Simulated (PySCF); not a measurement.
Atom-mapped SMILES (the numbers label the heavy atoms): `[CH3:1][C@@H:2]1[CH2:3][C@:4]12[C@@H:5]([F:6])[CH2:7][O:8][C@@H:9]2[F:10]`; H(Xn) means a hydrogen on atom n. Ha(C3) is cis to C1 on the ring; Ha(C7) is cis to F6 on the ring; Hb(C3) is trans to C1 on the ring; Hb(C7) is trans to F6 on the ring.

No solvent model, non-relativistic, single conformer, one averaged value for each set of equivalent atoms. Structure optimised with GFN2-xTB; NMR shieldings at PBE0/pcSseg-1/GIAO; PySCF.

Referencing at the same level of theory: $^{13}$C (σ = 186.93 ppm) and $^{1}$H (σ = 31.72 ppm) against TMS; $^{19}$F (σ = 170.95 ppm) vs CFCl3; H2O for $^{17}$O (σ = 336.08 ppm).

```json
{"atoms": "C4", "nucleus": "$^{13}$C", "count": "1", "δ (ppm)": "?"}
{"atoms": "H(C2)", "nucleus": "$^{1}$H", "count": "1", "δ (ppm)": "1.36"}
{"atoms": "C3", "nucleus": "$^{13}$C", "count": "1", "δ (ppm)": "18.6"}
{"atoms": "C2", "nucleus": "$^{13}$C", "count": "1", "δ (ppm)": "?"}
{"atoms": "H(C5)", "nucleus": "$^{1}$H", "count": "1", "δ (ppm)": "4.97"}
{"atoms": "C7", "nucleus": "$^{13}$C", "count": "1", "δ (ppm)": "?"}
{"atoms": "Ha(C3)", "nucleus": "$^{1}$H", "count": "1", "δ (ppm)": "0.86"}
{"atoms": "H(C9)", "nucleus": "$^{1}$H", "count": "1", "δ (ppm)": "?"}
{"atoms": "Hb(C3)", "nucleus": "$^{1}$H", "count": "1", "δ (ppm)": "1.03"}
{"atoms": "F10", "nucleus": "$^{19}$F", "count": "1", "δ (ppm)": "-134.7"}
{"atoms": "C5", "nucleus": "$^{13}$C", "count": "1", "δ (ppm)": "95.7"}
{"atoms": "C9", "nucleus": "$^{13}$C", "count": "1", "δ (ppm)": "124.6"}
{"atoms": "C1", "nucleus": "$^{13}$C", "count": "1", "δ (ppm)": "?"}
{"atoms": "F6", "nucleus": "$^{19}$F", "count": "1", "δ (ppm)": "-197.9"}
{"atoms": "H(C1)", "nucleus": "$^{1}$H", "count": "3", "δ (ppm)": "1.26"}
{"atoms": "O8", "nucleus": "$^{17}$O", "count": "1", "δ (ppm)": "110.3"}
{"atoms": "Ha(C7)", "nucleus": "$^{1}$H", "count": "1", "δ (ppm)": "4.72"}
{"atoms": "Hb(C7)", "nucleus": "$^{1}$H", "count": "1", "δ (ppm)": "?"}
```

Task: Complete the table.

Result: 
- C7: 80.1 ppm, sp3 CH2 bonded to O; the inductive effect lowers its shielding
- C4: 41.0 ppm, three-membered-ring carbon; saturated and bonded to C and H only
- C1: 17.6 ppm, methyl carbon; aliphatic region, no heteroatom directly attached
- C2: 17.4 ppm, three-membered-ring carbon; carbons of three-membered rings are unusually shielded
- H(C9): 5.60 ppm, hydrogen on an sp3 CH bonded to F and O; its carbon carries F and O, hence the downfield position
- Hb(C7): 4.71 ppm, hydrogen on an sp3 CH2 bonded to O; its carbon carries O, an electronegative neighbour

Shifts are as computed. Against solution values, carbons near 30 ppm lie about +3 ppm off and those near 130 ppm about +5 ppm. Of 1211 compounds with measured shifts, 218 miss one by over three times the rms of a fit or turn the order of signals round; such compounds aren't used in these exercises. Unscaled 19F shifts against computed CFCl3 carry errors that often reach 10 to 50 ppm. Experimental scales use liquid or dissolved standards, which lie at an offset from isolated H2O (liquid H2O: subtract about 36 ppm).

Cost: the PBE0/pcSseg-1 NMR shielding run behind this (20 atoms in its input) took 3.5 min of wall time on one thread of Intel Xeon at 2.5 GHz, with a peak memory of 0.98 GiB. The host was shared, so the time is rough.
